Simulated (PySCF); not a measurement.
Correlation energy of Ca (calcium, neutral)

[Ar] 3d1 4s1, high-spin 3D determinant (an excited configuration). Computed with PySCF 2.14 in x2c-QZVPPall, with scalar relativity by spin-free X2C-1e. Frozen: [Ne]; 10 electrons correlated.

```
  level  correlation energy (mhartree)
   CCSD                        -248.69
    (T)                          -7.25
CCSD(T)                        -255.94
```

Diagnostics: T1 = 0.015, D1 = 0.0502, largest double amplitude 0.043.

Cost of the coupled-cluster step: about 15 core-seconds, for 10 correlated electrons.

This basis was not built for core-valence correlation, so the inner-shell part is incomplete.
